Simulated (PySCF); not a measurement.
The same groups moved round the core (benzothiophene silyl+ethynyl). All species are isolated molecules in the gas phase. Strings in code marks are SMILES.

Excitations are Tamm–Dancoff values on a coarser integration grid. The basis has no diffuse functions, so Rydberg states are missing or too high.

A: `C(#C)c1sc2cccc(c2c1)[SiH3]`
B: `[SiH3]c1c(C#C)c2c(cc1)ccs2`
C: `C#Cc1c([SiH3])sc2ccccc12`
D: `C#Cc1cc2cc([SiH3])ccc2s1`

Rank these by dipole moment (lowest first), as PySCF with PBE-D3(BJ)/def2-TZVP // PBE-D3(BJ)/def2-SVP gives it.

D (0.39 D), A (0.62 D), C (0.91 D), B (1.62 D)
